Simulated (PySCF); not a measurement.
**Working out the ionisation energy of No²⁺**

No²⁺ [Rn] 5f14 (1S) → No³⁺ [Rn] 5f13 (2F). Calculation: PySCF 2.14, in cc-pVDZ-X2C (9s8p6d4f1g, 100 functions); scalar relativity by spin-free X2C-1e. Frozen: [Xe] 4f14 5d10. Energies in hartree (1 hartree = 27.21139 eV):

| part | No²⁺ (lower) | No³⁺ (upper) |
| --- | --- | --- |
| UHF | -36569.386595 | -36568.479783 |
| CCSD correlation | -0.830357 | -0.740282 |
| (T) | -0.019048 | -0.013408 |

Question: What does Hartree-Fock give?

Answer: (-36568.479783) − (-36569.386595) = 0.906812 hartree = 24.676 eV.

Question: What do CCSD and CCSD(T) give?

Answer: The CCSD correlation energies differ by 0.090075 hartree = 2.451 eV and the triples by 0.005640 hartree = 0.153 eV, so CCSD gives 27.127 eV and CCSD(T) 27.280 eV.

A first-order spin-orbit estimate adds -1.090 eV to CCSD(T) (valence), giving 26.190 eV against 25.8 ± 0.4 eV (semi-empirical (NIST evaluation); NIST Atomic Spectra Database, ionization energies).

A double-zeta basis recovers only part of the correlation energy.

What remains against the reference includes basis incompleteness, the frozen core and higher excitations.
